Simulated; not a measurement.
Starting geometry of a relaxation: C3H7Al2 (charge +1), drawn as [AlH2][C@H]1[CH+][CH2][AlH]1.

```xyz
12

Al     1.8172     0.4764     0.8087
C      0.4706    -0.2115    -0.4944
C     -1.6412    -0.3662    -0.1008
Al    -0.8170     1.1709    -0.9705
C     -0.4314    -1.2393     0.1553
H      2.5771     1.8323     0.4435
H      2.6834    -0.5950     1.6151
H      0.9619    -0.6399    -1.3931
H     -2.3562    -0.8827    -0.7750
H     -2.1313    -0.0836     0.8543
H     -0.8562     2.7515    -0.7503
H     -0.2769    -2.2130     0.6073
```
Charge +1, spin multiplicity 1.

Where does a relaxation with PBE0-D3(BJ)/def2-TZVP, restricted as run take it?

After 27 energy evaluations the energy has fallen by 3.91 eV and it rearranges. Against the intended bonding: Newly counted as bonds: Al1–Al4 (3.25 → 2.68 Å), Al4–C5 (2.69 → 2.19 Å), Al4–H6 (3.74 → 1.75 Å). The end point (C1): minimum.

Final geometry:
```xyz
12

Al     1.7568     0.2141     0.8713
C      0.7818    -0.8193    -0.4242
C     -1.4980    -0.2315     0.3878
Al    -0.3538     1.1752    -0.4766
C     -0.5931    -0.9989    -0.4417
H      0.7610     1.6162     0.7962
H      3.0192     0.3190     1.7717
H      1.3389    -1.3652    -1.1827
H     -2.5562    -0.3263     0.1760
H     -1.2906    -0.1916     1.4557
H     -0.3379     2.1745    -1.6676
H     -1.0282    -1.5664    -1.2658
```

Bonds are judged by distance (1.2 times the sum of covalent radii, 1.32 for bridging hydrogen, 1.5 where pieces are held stiffly; atoms across a flat four-ring of two O, N, S or halogen bridges, and doubly bridged s-block atoms, are not joined).
